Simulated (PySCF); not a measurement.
Gas-phase reaction: 2 SiBr₄ + 2 CF + SiF₄ = 3 SiBr₂ + 2 CF₃Br

Method: PySCF energies plus ideal-gas RRHO corrections (1 bar). † marks an energy on the PBE0/def2-TZVP geometry and frequencies. Open shells (unrestricted): CF (multiplicity 2); the rest are closed-shell singlets. Spin-orbit splitting is ignored; it lowers the true energy and changes the entropy of CF. Br: all electrons, no relativistic terms.

BLYP/def2-TZVP† gives ΔH°(298 K) = 336 kJ.

Q: What do ωB97X-V/def2-TZVP†, ωB97M-V/def2-TZVP†, M06-2X/def2-TZVP† give?

A: ωB97X-V/def2-TZVP†: 471 kJ; ωB97M-V/def2-TZVP†: 429 kJ; M06-2X/def2-TZVP†: 434 kJ. For scale, ΔH°(298 K) is 336 kJ at this level, 429 kJ at ωB97M-V/def2-TZVP†, and runs from -40 to 677 kJ over the 19 levels computed.
